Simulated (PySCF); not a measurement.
PySCF input file for C2H5Se, SMILES C([Se])C, multiplicity 2, ωB97X/def2-TZVPD. Geometry: B3LYP-D3(BJ)/def2-SVP. The isomer is the one that the SMILES or the coordinates give; other isomers of the formula were not compared.

```python
import numpy as np
from pyscf import gto, scf, dft, lo
from pyscf.data import radii
from pyscf.prop.polarizability import uks as pol

mol = gto.M(
    atom='''
    C    -0.37966204    2.11284105   -0.00000000
    C     0.65817848    0.99937702    0.00000000
    Se   -0.06982578   -0.82309710   -0.00000000
    H    -1.02673638    2.05424535   -0.88845915
    H     0.11327984    3.10041512    0.00000000
    H    -1.02673638    2.05424534    0.88845916
    H     1.32158535    1.05154367   -0.87997006
    H     1.32158536    1.05154367    0.87997005
    ''',
    basis='def2-TZVPD',
    charge=0,
    spin=1,
    max_memory=1600,
    verbose=4,
)
mf = dft.UKS(mol, xc='wb97x').density_fit(auxbasis='def2-universal-jkfit')
mf.grids.level = 3
mf.conv_tol = 1e-10
mf.max_cycle = 100
mf.kernel()
fine, coarse = mf.grids, dft.Grids(mol).set(level=1).build(with_non0tab=True)
for _ in range(3):  # follow internal instabilities
    mf.grids = coarse
    mo, _, stable, _ = mf.stability(return_status=True, nroots=4)
    mf.grids = fine
    if stable:
        break
    mf.kernel(mf.make_rdm1(mo, mf.mo_occ))
mf.analyze()

# [left out here: the lines that compute and print the populations, bond orders and multipoles]
```

Program output:

```
[...]
spin_pop of  2 Se 7dxz     -0.00000
spin_pop of  2 Se 7dx2-y2   -0.00000
spin_pop of  2 Se 4f-3      0.00000
spin_pop of  2 Se 4f-2      0.00001
spin_pop of  2 Se 4f-1     -0.00004
spin_pop of  2 Se 4f+0      0.00013
spin_pop of  2 Se 4f+1      0.00012
spin_pop of  2 Se 4f+2      0.00004
spin_pop of  2 Se 4f+3     -0.00000
spin_pop of  3 H 1s        0.00031
spin_pop of  3 H 2s        0.00000
spin_pop of  3 H 3s        0.00000
spin_pop of  3 H 2px      -0.00000
spin_pop of  3 H 2py      -0.00001
spin_pop of  3 H 2pz       0.00000
spin_pop of  3 H 3px       0.00000
spin_pop of  3 H 3py      -0.00001
spin_pop of  3 H 3pz       0.00001
spin_pop of  4 H 1s       -0.00104
spin_pop of  4 H 2s       -0.00001
spin_pop of  4 H 3s       -0.00000
spin_pop of  4 H 2px      -0.00000
spin_pop of  4 H 2py       0.00000
spin_pop of  4 H 2pz       0.00000
spin_pop of  4 H 3px       0.00000
spin_pop of  4 H 3py      -0.00000
spin_pop of  4 H 3pz       0.00001
spin_pop of  5 H 1s        0.00031
spin_pop of  5 H 2s        0.00000
spin_pop of  5 H 3s        0.00000
spin_pop of  5 H 2px      -0.00000
spin_pop of  5 H 2py      -0.00001
spin_pop of  5 H 2pz       0.00000
spin_pop of  5 H 3px       0.00000
spin_pop of  5 H 3py      -0.00001
spin_pop of  5 H 3pz       0.00001
spin_pop of  6 H 1s        0.01613
spin_pop of  6 H 2s        0.00012
spin_pop of  6 H 3s        0.00004
spin_pop of  6 H 2px       0.00000
spin_pop of  6 H 2py      -0.00000
spin_pop of  6 H 2pz       0.00004
spin_pop of  6 H 3px       0.00002
spin_pop of  6 H 3py      -0.00001
spin_pop of  6 H 3pz       0.00007
spin_pop of  7 H 1s        0.01613
spin_pop of  7 H 2s        0.00012
spin_pop of  7 H 3s        0.00004
spin_pop of  7 H 2px       0.00000
spin_pop of  7 H 2py      -0.00000
spin_pop of  7 H 2pz       0.00004
spin_pop of  7 H 3px       0.00002
spin_pop of  7 H 3py      -0.00001
spin_pop of  7 H 3pz       0.00007
 ** Mulliken Spin Density (per atom)  **
spin density of  0 C =      0.00001
spin density of  1 C =     -0.01880
spin density of  2 Se =      0.98641
spin density of  3 H =      0.00030
spin density of  4 H =     -0.00104
spin density of  5 H =      0.00030
spin density of  6 H =      0.01641
spin density of  7 H =      0.01641
 ** Mulliken pop alpha/beta on meta-lowdin orthogonal AOs **
 ** Mulliken pop       alpha | beta **
pop of  0 C 1s        0.99995 | 0.99995
pop of  0 C 2s        0.51178 | 0.51205
pop of  0 C 3s        0.00092 | 0.00093
pop of  0 C 4s        0.00034 | 0.00037
pop of  0 C 5s        0.00011 | 0.00011
pop of  0 C 6s        0.00012 | 0.00012
pop of  0 C 2px       0.54038 | 0.54024
pop of  0 C 2py       0.53222 | 0.53219
pop of  0 C 2pz       0.56791 | 0.56784
pop of  0 C 3px       0.00076 | 0.00076
pop of  0 C 3py       0.00077 | 0.00080
pop of  0 C 3pz       0.00072 | 0.00070
pop of  0 C 4px       0.00013 | 0.00012
pop of  0 C 4py       0.00014 | 0.00015
pop of  0 C 4pz       0.00005 | 0.00003
pop of  0 C 3dxy      0.00076 | 0.00078
pop of  0 C 3dyz      0.00002 | 0.00002
pop of  0 C 3dz^2     0.00056 | 0.00056
pop of  0 C 3dxz      0.00064 | 0.00059
pop of  0 C 3dx2-y2    0.00017 | 0.00017
pop of  0 C 4dxy      0.00008 | 0.00008
pop of  0 C 4dyz      0.00008 | 0.00006
pop of  0 C 4dz^2     0.00009 | 0.00009
pop of  0 C 4dxz      0.00025 | 0.00024
pop of  0 C 4dx2-y2    0.00019 | 0.00019
pop of  0 C 5dxy      0.00006 | 0.00007
pop of  0 C 5dyz      0.00002 | 0.00001
pop of  0 C 5dz^2     0.00005 | 0.00005
pop of  0 C 5dxz      0.00003 | 0.00003
pop of  0 C 5dx2-y2    0.00003 | 0.00003
pop of  0 C 4f-3      0.00005 | 0.00005
pop of  0 C 4f-2      0.00001 | 0.00001
pop of  0 C 4f-1      0.00002 | 0.00002
pop of  0 C 4f+0      0.00000 | 0.00001
pop of  0 C 4f+1      0.00056 | 0.00057
pop of  0 C 4f+2      0.00003 | 0.00002
pop of  0 C 4f+3      0.00028 | 0.00029
pop of  1 C 1s        0.99996 | 0.99996
pop of  1 C 2s        0.52387 | 0.52670
pop of  1 C 3s        0.00090 | 0.00091
pop of  1 C 4s        0.00099 | 0.00096
pop of  1 C 5s        0.00014 | 0.00015
pop of  1 C 6s        0.00015 | 0.00015
pop of  1 C 2px       0.53512 | 0.54042
pop of  1 C 2py       0.48633 | 0.49973
pop of  1 C 2pz       0.56906 | 0.56711
pop of  1 C 3px       0.00072 | 0.00072
pop of  1 C 3py       0.00048 | 0.00048
pop of  1 C 3pz       0.00066 | 0.00050
pop of  1 C 4px       0.00014 | 0.00012
pop of  1 C 4py       0.00052 | 0.00047
pop of  1 C 4pz       0.00017 | 0.00005
pop of  1 C 3dxy      0.00109 | 0.00114
pop of  1 C 3dyz      0.00040 | 0.00010
pop of  1 C 3dz^2     0.00057 | 0.00059
pop of  1 C 3dxz      0.00079 | 0.00057
pop of  1 C 3dx2-y2    0.00075 | 0.00078
pop of  1 C 4dxy      0.00002 | 0.00003
pop of  1 C 4dyz      0.00008 | 0.00011
pop of  1 C 4dz^2     0.00010 | 0.00009
pop of  1 C 4dxz      0.00022 | 0.00024
pop of  1 C 4dx2-y2    0.00019 | 0.00020
pop of  1 C 5dxy      0.00013 | 0.00013
pop of  1 C 5dyz      0.00006 | 0.00003
pop of  1 C 5dz^2     0.00008 | 0.00008
pop of  1 C 5dxz      0.00004 | 0.00003
pop of  1 C 5dx2-y2    0.00008 | 0.00010
pop of  1 C 4f-3      0.00009 | 0.00009
pop of  1 C 4f-2      0.00001 | 0.00000
pop of  1 C 4f-1      0.00003 | 0.00003
pop of  1 C 4f+0      0.00001 | 0.00001
pop of  1 C 4f+1      0.00058 | 0.00056
pop of  1 C 4f+2      0.00003 | 0.00003
pop of  1 C 4f+3      0.00025 | 0.00024
pop of  2 Se 1s        0.99998 | 0.99998
pop of  2 Se 2s        0.99981 | 0.99981
pop of  2 Se 3s        0.99937 | 0.99936
pop of  2 Se 4s        0.94383 | 0.93674
pop of  2 Se 5s        0.00128 | 0.00136
pop of  2 Se 6s        0.00052 | 0.00046
pop of  2 Se 7s        0.00033 | 0.00033
pop of  2 Se 2px       0.99999 | 0.99999
pop of  2 Se 2py       0.99999 | 0.99999
pop of  2 Se 2pz       0.99999 | 0.99999
pop of  2 Se 3px       0.99992 | 0.99992
pop of  2 Se 3py       0.99989 | 0.99989
pop of  2 Se 3pz       0.99992 | 0.99983
pop of  2 Se 4px       0.92994 | 0.92741
pop of  2 Se 4py       0.61328 | 0.60287
pop of  2 Se 4pz       0.99320 | 0.02925
pop of  2 Se 5px       0.00113 | 0.00151
pop of  2 Se 5py       0.00186 | 0.00153
pop of  2 Se 5pz       0.00130 | 0.00045
pop of  2 Se 6px       0.00012 | 0.00012
pop of  2 Se 6py       0.00031 | 0.00031
pop of  2 Se 6pz       0.00015 | 0.00005
pop of  2 Se 7px       0.00014 | 0.00024
pop of  2 Se 7py       0.00009 | 0.00013
pop of  2 Se 7pz       0.00005 | 0.00002
pop of  2 Se 3dxy      0.99993 | 0.99994
pop of  2 Se 3dyz      0.99991 | 0.99996
pop of  2 Se 3dz^2     0.99991 | 0.99996
pop of  2 Se 3dxz      0.99992 | 0.99997
pop of  2 Se 3dx2-y2    0.99993 | 0.99994
pop of  2 Se 4dxy      0.00144 | 0.00138
pop of  2 Se 4dyz      0.00048 | 0.00041
pop of  2 Se 4dz^2     0.00221 | 0.00099
pop of  2 Se 4dxz      0.00027 | 0.00028
pop of  2 Se 4dx2-y2    0.00188 | 0.00182
pop of  2 Se 5dxy      0.00013 | 0.00014
pop of  2 Se 5dyz      0.00017 | 0.00009
pop of  2 Se 5dz^2     0.00003 | 0.00004
pop of  2 Se 5dxz      0.00002 | 0.00001
pop of  2 Se 5dx2-y2    0.00010 | 0.00012
pop of  2 Se 6dxy      0.00009 | 0.00010
pop of  2 Se 6dyz      0.00005 | 0.00005
pop of  2 Se 6dz^2     0.00004 | 0.00004
pop of  2 Se 6dxz      0.00001 | 0.00001
pop of  2 Se 6dx2-y2    0.00010 | 0.00011
pop of  2 Se 7dxy      0.00006 | 0.00007
pop of  2 Se 7dyz      0.00002 | 0.00003
pop of  2 Se 7dz^2     0.00002 | 0.00003
pop of  2 Se 7dxz      0.00001 | 0.00001
pop of  2 Se 7dx2-y2    0.00004 | 0.00004
pop of  2 Se 4f-3      0.00014 | 0.00014
pop of  2 Se 4f-2      0.00007 | 0.00005
pop of  2 Se 4f-1      0.00005 | 0.00008
pop of  2 Se 4f+0      0.00014 | 0.00001
pop of  2 Se 4f+1      0.00014 | 0.00001
pop of  2 Se 4f+2      0.00005 | 0.00000
pop of  2 Se 4f+3      0.00016 | 0.00016
pop of  3 H 1s        0.43942 | 0.43911
pop of  3 H 2s        0.00155 | 0.00155
pop of  3 H 3s        0.00102 | 0.00102
pop of  3 H 2px       0.00026 | 0.00026
pop of  3 H 2py       0.00009 | 0.00010
pop of  3 H 2pz       0.00030 | 0.00030
pop of  3 H 3px       0.00016 | 0.00016
pop of  3 H 3py       0.00034 | 0.00036
pop of  3 H 3pz       0.00013 | 0.00012
pop of  4 H 1s        0.44019 | 0.44123
pop of  4 H 2s        0.00147 | 0.00148
pop of  4 H 3s        0.00096 | 0.00096
pop of  4 H 2px       0.00010 | 0.00011
pop of  4 H 2py       0.00047 | 0.00047
pop of  4 H 2pz       0.00005 | 0.00005
pop of  4 H 3px       0.00026 | 0.00026
pop of  4 H 3py       0.00008 | 0.00009
pop of  4 H 3pz       0.00024 | 0.00023
pop of  5 H 1s        0.43942 | 0.43911
pop of  5 H 2s        0.00155 | 0.00155
pop of  5 H 3s        0.00102 | 0.00102
pop of  5 H 2px       0.00026 | 0.00026
pop of  5 H 2py       0.00009 | 0.00010
pop of  5 H 2pz       0.00030 | 0.00030
pop of  5 H 3px       0.00016 | 0.00016
pop of  5 H 3py       0.00034 | 0.00036
pop of  5 H 3pz       0.00013 | 0.00012
pop of  6 H 1s        0.44091 | 0.42478
pop of  6 H 2s        0.00179 | 0.00168
pop of  6 H 3s        0.00114 | 0.00110
pop of  6 H 2px       0.00029 | 0.00029
pop of  6 H 2py       0.00013 | 0.00013
pop of  6 H 2pz       0.00035 | 0.00031
pop of  6 H 3px       0.00018 | 0.00016
pop of  6 H 3py       0.00031 | 0.00031
pop of  6 H 3pz       0.00021 | 0.00014
pop of  7 H 1s        0.44091 | 0.42478
pop of  7 H 2s        0.00179 | 0.00168
pop of  7 H 3s        0.00114 | 0.00110
pop of  7 H 2px       0.00029 | 0.00029
pop of  7 H 2py       0.00013 | 0.00013
pop of  7 H 2pz       0.00035 | 0.00031
pop of  7 H 3px       0.00018 | 0.00016
pop of  7 H 3py       0.00031 | 0.00031
pop of  7 H 3pz       0.00021 | 0.00014
In total            26.00000 | 25.00000
 [note: PySCF takes these on meta-Lowdin orbitals]
 ** Mulliken atomic charges   ( Nelec_alpha | Nelec_beta ) **
charge of  0C =     -0.32055  (     3.16028      3.16027 )
charge of  1C =     -0.26840  (     3.12480      3.14360 )
charge of  2Se =     -0.00147  (    17.49394     16.50753 )
charge of  3H =      0.11375  (     0.44328      0.44297 )
charge of  4H =      0.11131  (     0.44382      0.44486 )
charge of  5H =      0.11375  (     0.44328      0.44297 )
charge of  6H =      0.12580  (     0.44530      0.42890 )
charge of  7H =      0.12580  (     0.44530      0.42890 )
Dipole moment(X, Y, Z, Debye):  0.57204,  1.59139, -0.00000
Mulliken charges [-0.8037 -0.4524 -0.0778  0.2513  0.2787  0.2513  0.2763  0.2763] spin [ 0.03   -0.0796  1.033  -0.0026  0.0024 -0.0026  0.0097  0.0097]
lowdin charges [-0.2219 -0.6981  0.6167  0.0668  0.0715  0.0668  0.0491  0.0491] spin [ 1.300e-03  9.170e-02  8.759e-01  5.000e-04 -7.000e-04  5.000e-04
  1.530e-02  1.530e-02]
meta_lowdin charges [-0.3206 -0.2684 -0.0015  0.1138  0.1113  0.1138  0.1258  0.1258] spin [ 0.000e+00 -1.880e-02  9.864e-01  3.000e-04 -1.000e-03  3.000e-04
  1.640e-02  1.640e-02]
bond order C1-C2: Mayer 0.726, Wiberg (Lowdin) 1.480
bond order C1-Se3: Mayer -0.061, Wiberg (Lowdin) 0.313
bond order C2-Se3: Mayer 1.181, Wiberg (Lowdin) 1.914
bond order C1-H4: Mayer 0.979, Wiberg (Lowdin) 0.873
bond order C2-H4: Mayer -0.012, Wiberg (Lowdin) 0.173
bond order C1-H5: Mayer 0.960, Wiberg (Lowdin) 0.877
bond order C2-H5: Mayer -0.024, Wiberg (Lowdin) 0.164
bond order H4-H5: Mayer 0.031, Wiberg (Lowdin) 0.110
bond order C1-H6: Mayer 0.979, Wiberg (Lowdin) 0.873
bond order C2-H6: Mayer -0.012, Wiberg (Lowdin) 0.173
bond order H4-H6: Mayer 0.054, Wiberg (Lowdin) 0.110
bond order H5-H6: Mayer 0.031, Wiberg (Lowdin) 0.110
bond order C1-H7: Mayer -0.008, Wiberg (Lowdin) 0.161
bond order C2-H7: Mayer 0.933, Wiberg (Lowdin) 0.876
bond order Se3-H7: Mayer 0.015, Wiberg (Lowdin) 0.181
bond order C1-H8: Mayer -0.008, Wiberg (Lowdin) 0.161
bond order C2-H8: Mayer 0.933, Wiberg (Lowdin) 0.876
bond order Se3-H8: Mayer 0.015, Wiberg (Lowdin) 0.181
bond order H7-H8: Mayer 0.033, Wiberg (Lowdin) 0.110
dipole / D [ 0.572   1.5914 -0.    ] traceless quadrupole (Buckingham) / D A [[-2.178   2.0173 -0.    ]
 [ 2.0173  0.444  -0.    ]
 [-0.     -0.      1.734 ]]
ESP charges [-0.1907  0.1427 -0.184   0.0592  0.0469  0.0592  0.0334  0.0334]
Isotropic polarizability 54.6586306725
Polarizability anisotropy 18.8866807986
```

The run converged.
